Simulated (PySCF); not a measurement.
C₅H₁₂F₂NO (charge +1).
SMILES with atom numbers: `[CH3:1][N+:2]([CH3:3])([CH3:4])[CH2:5][O:6][CH:7]([F:8])[F:9]`

Geometry (PBE0-D3(BJ)/def2-SVP, Å), atoms numbered from 1 in this order:
```xyz
21
C5H12F2NO angstrom
C     -2.625   -0.617    0.360
N     -1.212   -0.673   -0.110
C     -1.109   -0.073   -1.472
C     -0.743   -2.090   -0.151
C     -0.371    0.100    0.877
O      0.955    0.034    0.498
C      1.607    1.238    0.321
F      1.042    1.913   -0.693
F      1.480    1.987    1.413
H     -2.962    0.427    0.371
H     -2.689   -1.042    1.370
H     -3.250   -1.200   -0.326
H     -1.443    0.970   -1.433
H     -1.745   -0.650   -2.154
H     -0.066   -0.114   -1.801
H     -1.343   -2.638   -0.887
H     -0.868   -2.538    0.843
H      0.315   -2.101   -0.435
H     -0.760    1.128    0.910
H     -0.514   -0.386    1.854
H      2.661    1.019    0.104
```

Lines to be assigned: C 1s: 297.16 (area 3), 298.69 (area 1), 301.55 (area 1) eV; N 1s: 413.17 eV; O 1s: 544.40 eV; F 1s: 697.59 eV.

Method: PySCF, delta-SCF UKS SCAN, pcX-2 on the ionised atom, pcseg-1 elsewhere, spin-free X2C. Isolated species at its PBE0-D3(BJ)/def2-SVP geometry (one conformer only).

Problem. Assign the C 1s lines to atoms.

Solution. 297.16 eV: C1/C3/C4 (N-methyl carbon); 298.69 eV: C5 (sp3 carbon bound to oxygen); 301.55 eV: C7 (CHF2 carbon). Lowest listed C 1s: C1/C3/C4, bonded to N and 3 H. Highest, 4.39 eV above it: C7, bonded to 2 F, O and H. Summing the Pauling electronegativity differences to the bonded atoms, each weighted by its formal bond order, gives -0.56 for the lowest site and +3.40 for the highest; no listed site has a larger sum than the highest.

Bonded neighbours of each site: C1/C3/C4: N and 3 H; N2: 4 C; C5: O, N and 2 H; O6: 2 C; C7: 2 F, O and H; F8/F9: C.

Problem. Which effective nuclear charge Zeff reproduces each element's mean 1s value in the hydrogen-like formula E = 13.606 eV × Zeff²?

Solution. C (Z = 6): mean 298.3 eV, Zeff = 4.68, Z − Zeff = 1.32; N (Z = 7): mean 413.2 eV, Zeff = 5.51, Z − Zeff = 1.49; O (Z = 8): mean 544.4 eV, Zeff = 6.33, Z − Zeff = 1.67; F (Z = 9): mean 697.6 eV, Zeff = 7.16, Z − Zeff = 1.84. Means run over the listed sites, weighted by atom count.

One atom of each set of topologically equivalent atoms was ionised and stands for the set; in this conformer not all members are related by symmetry, and their own values weren't computed. The species carries charge +1, so core ionisation leaves charge +2.

Time and hardware: the PySCF run behind this (21 atoms in its input) took 4.1 min of wall time on one thread (processor not recorded).
